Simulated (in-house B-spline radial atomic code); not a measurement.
Configurations of Bh⁵⁺, with energies counted from [Rn] 5f14 6d2. Level of theory: Dirac-Hartree-Fock, average of configuration, Fermi nucleus of rms radius 5.97332 fm; calculated with a B-spline radial code for spherical atoms. Energies include first-order Breit, QED and recoil terms.

Occupations are held fixed; configurations that lie above the ionisation limit could autoionise.

```csv
configuration,E - E(ref) (eV),highest orbital,its <r> (bohr)
[Rn] 5f13 6d3,38.86,6d5/2,1.745
[Rn] 5f14 6d1 9f1,49.537,9f7/2,11.5
[Rn] 5f13 6d2 7p1,56.461,7p3/2,2.904
[Rn] 5f13 6d2 7g1,89.973,7g7/2,10.2
[Rn] 5f13 6d2 9g1,94.015,9g7/2,18.05
[Xe] 4f14 5d10 5f14 6s2 6p5 6d2 8f1,96.222,8f7/2,8.154
[Xe] 4f13 5d10 5f14 6s2 6p6 6d2 7p1,831.89,7p3/2,2.894
[Xe] 4f13 5d10 5f14 6s2 6p6 6d2 10p1,863.92,10p3/2,10.47
[Xe] 4f13 5d10 5f14 6s2 6p6 6d2 7g1,865.55,7g7/2,10.21
```

Q: Order these further configurations by energy, lowest first.
A. [Xe] 4f14 5d10 5f14 6s2 6p5 6d2 7f1
B. [Rn] 5f13 6d2 9p1
C. [Xe] 4f14 5d10 5f14 6s2 6p5 6d2 6g1
D. [Xe] 4f13 5d10 5f14 6s2 6p6 6d2 8p1
E. [Xe] 4f14 5d10 5f14 6s2 6p5 6d2 7s1

A: E (53.486 eV), B (83.55 eV), A (90.236 eV), C (95.817 eV), D (850.43 eV).

Q: How far above the reference does [Xe] 4f14 5d10 5f14 6s2 6p5 6d2 10f1 lie?

A: 102.12 eV; its least bound orbital is 10f7/2 with <r> = 15.22 bohr.

Q: How far above the reference does [Rn] 5f14 6d1 7g1 lie?

A: 49.203 eV; its least bound orbital is 7g7/2 with <r> = 10.27 bohr.

Q: How far above the reference does [Rn] 5f13 6d2 8p1 lie?

A: 74.926 eV; its least bound orbital is 8p3/2 with <r> = 4.947 bohr.

Time and hardware: 19 timed runs behind this took 1.7 to 2.5 s of wall time each (median 2.2 s), on one thread (processor not recorded).
